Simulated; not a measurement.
Results of a calculation; reference values are marked as such.
Species: Al+. Configuration: [Ne] 3p2 (not the ground configuration).

Code: a radial shooting solver on a logarithmic mesh with Libxc functionals. Model: non-relativistic Kohn-Sham, SCAN, spin-unpolarised, spherical densities, point nucleus; meta-GGA in the generalised Kohn-Sham scheme.

Energy parts (hartree):
| part | energy |
|---|---|
| total | -241.70663 |
| kinetic | 241.33882 |
| electron-nucleus | -572.48007 |
| Hartree | 107.68438 |
| exchange-correlation | -18.24976 |

Orbitals (lengths in bohr, moments of r in powers of bohr; <r^-3> diverges for s and p1/2):
orbital  occ.  eigenvalue (hartree)     <r>    <r^2>  <r^-3>   <1/r>
1s          2             -56.22920  0.1205  0.01956       -   12.58
2s          2              -4.53091  0.6241   0.4660       -   2.342
2p          6              -3.06602  0.5999   0.4557   35.68   2.214
3p          2              -0.37846   2.846    9.377   1.920  0.4600

The highest occupied level is 3p at -10.298 eV. The density falls to 0.001 e/bohr^3 at r = 4.33 bohr.

Time and hardware: the run behind this took 0.09 s (wall time) on one thread (processor not recorded).
